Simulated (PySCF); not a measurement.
Method: PBE-D3(BJ)/def2-TZVP // BP86-D3(BJ)/def2-SVP (PySCF 2.14.0). Gas-phase values, no solvent. 

Reference species: [Mo(F)(CH3)5] (neutral, multiplicity 1).

```yaml
LUMO: -3.50 eV
HOMO: -6.27 eV
mean_distance_from_the_central_atom_to_its_bonded_neighbours: 2.112 Å
coordination_number: 6
```

Changed species: [Mo(F)6] (0 of 6 F replaced by CH3; the reference has 5 of 6 F replaced by CH3).

Problem. What does the change do to the LUMO, HOMO, mean distance from the central atom to its bonded neighbours and coordination number?

Solution. the LUMO falls by 2.85 eV, to -6.35 eV; the HOMO falls by 4.41 eV, to -10.68 eV; the mean distance from the central atom to its bonded neighbours falls by 0.269 Å, to 1.843 Å; the coordination number hardly moves.
